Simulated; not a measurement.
Fm XI, configuration [Rn] 5f4. Calculated with a radial shooting solver on a logarithmic mesh with Libxc functionals: scalar-relativistic Kohn-Sham, LDA (Slater exchange, VWN5 correlation), spin-polarised, spherical densities, finite nucleus; open shells are filled with parallel spins first (spin-orbit coupling, left out, can overturn this in heavy ions); Fermi nuclear charge, rms radius 5.89 fm (estimated from 0.836 A^(1/3) + 0.57 fm).

Radial electron density D(r) = 4 pi r^2 rho(r):

r (bohr),D(r) (e/bohr),spin D(r)
0.0005785,17.63,-0.0000258
0.0006681,21.16,-0.0000309
0.0007715,25.31,-0.0000367
0.0008839,29.87,-0.0000431
0.001021,35.45,-0.0000508
0.001179,41.87,-0.0000595
0.001362,49.18,-0.0000692
0.001572,57.42,-0.0000798
0.001816,66.57,-0.0000913
0.002081,76.00,-0.000103
0.002403,86.67,-0.000115
0.002775,97.81,-0.000128
0.003205,109.1,-0.000139
0.003701,120.1,-0.000150
0.004274,130.1,-0.000159
0.004897,138.2,-0.000166
0.005656,144.6,-0.000172
0.006531,148.2,-0.000180
0.007543,148.7,-0.000192
0.008711,146.2,-0.000215
0.01006,141.3,-0.000257
0.01162,135.4,-0.000330
0.01331,130.7,-0.000441
0.01537,129.1,-0.000612
0.01775,133.0,-0.000849
0.0205,143.4,-0.00115
0.02368,159.5,-0.00148
0.02735,178.2,-0.00179
0.03133,193.4,-0.00194
0.03618,201.6,-0.00161
0.04179,198.4,-0.0000450
0.04826,185.2,0.00454
0.05574,169.2,0.0159
0.06437,160.3,0.0415
0.07375,164.4,0.0902
0.08517,179.9,0.186
0.09836,194.9,0.349
0.1136,194.6,0.598
0.1312,174.3,0.931
0.1515,145.2,1.30
0.1736,127.5,1.61
0.2005,129.4,1.74
0.2315,142.8,1.55
0.2674,146.2,1.04
0.3088,127.2,0.393
0.3566,94.58,-0.00765
0.4118,67.09,0.249
0.4718,54.87,1.27
0.5449,51.52,2.95
0.6293,47.70,4.64
0.7268,39.30,5.63
0.8394,29.52,5.57
0.9694,22.03,4.58
1.111,17.14,3.21
1.283,12.60,1.83
1.481,7.993,0.825
1.711,4.063,0.283
1.976,1.573,0.0674
2.282,0.4446,0.00933
2.614,0.09726,0.000294
3.019,0.01316,-0.000189
3.486,0.001127,-0.0000350

D(r) has 4 maxima, at r = 0.00719, 0.0374, 0.106, 0.255 bohr, and minima at 0.0150, 0.0659, 0.184 bohr, inside which lie 1.81, 10.70, 30.15 electrons.

The run behind this needed 0.29 s of wall time on one thread (processor not recorded).
